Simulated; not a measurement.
`FC1[SiH2][Se]1` + H₂ → `C1[SiH2][Se]1` + H–F at 700 K and 1 bar (hydrogenolysis of a C–F bond).

Gas-phase electronic energies from the program, PBE0-D4/def2-TZVP geometries. CBS: MP2 limit from def2 TZ/QZ plus the TZ coupled-cluster correction, frozen cores. This one scheme is used for every species. For Se outer-core shells are correlated without core-valence functions, which leaves a few kJ/mol of doubt a bond. Scalar relativity is left out up to krypton.

```csv
species,CCSD(T)/CBS energy (Eh),H − E (kJ/mol),S (J/(mol·K))
`FC1[SiH2][Se]1`,-2829.40873,153.2,396.5
H₂,-1.17544,46.8,155.3
`C1[SiH2][Se]1`,-2730.23745,167.2,367.8
H–F,-100.39570,45.2,198.5
```

H − E and S are ideal-gas, rigid-rotor, harmonic terms from PBE0-D4/def2-TZVP, for one conformer and one mirror image of each species. For small species the MP2-based limit differs from directly extrapolated CCSD(T) by up to some mEh (0.8 for H₂); such offsets cancel only in part. 1 Eh = 2625.50 kJ/mol, R = 8.31446 J/(mol·K).

By hand: ΔE, ΔH, ΔS and ΔG.

ΔE = (-2730.23745) + (-100.39570) − (-2829.40873) − (-1.17544) = -0.04898 Eh = -128.6 kJ/mol. Δ(H − E) = 167.2 + 45.2 − 153.2 − 46.8 = 12.4, so ΔH = -116.2 kJ/mol. ΔS = 367.8 + 198.5 − 396.5 − 155.3 = 14.5 J/(mol·K). ΔG = -116.2 − 700 × (14.5)/1000 = -126.4 kJ/mol.

By hand: the equilibrium constant, and the temperature at which ΔG would vanish if ΔH and ΔS stayed fixed.

log₁₀ K = −ΔG/(RT ln 10) = 9.4. ΔH and −TΔS have one sign here, so there is no such temperature.

The number of gas molecules stays the same, so ΔS is small and ΔH decides. A doubt of 5 kJ/mol in ΔE shifts log₁₀ K by 0.4 here. Other conformers and mirror images would add mixing entropy, several J/(mol·K) or more a flexible species. These are equilibria of isolated gas molecules and say nothing of rates. Largest T1 diagnostic: 0.012 (customary marks: 0.02 for closed shells, 0.045 for open ones).

Wall-clock times of runs on species here (2 to 7 atoms): PBE0-D4/def2-TZVP relaxation (4 runs), 0.15 to 25 s each; PBE0-D4/def2-TZVP vibrational analysis (4 runs), 0.15 s to 1.7 min each. They ran on 2 threads of AMD EPYC 7B13 or Arm Neoverse V1 (where recorded). Some hosts were shared with other jobs. The program was a development build.
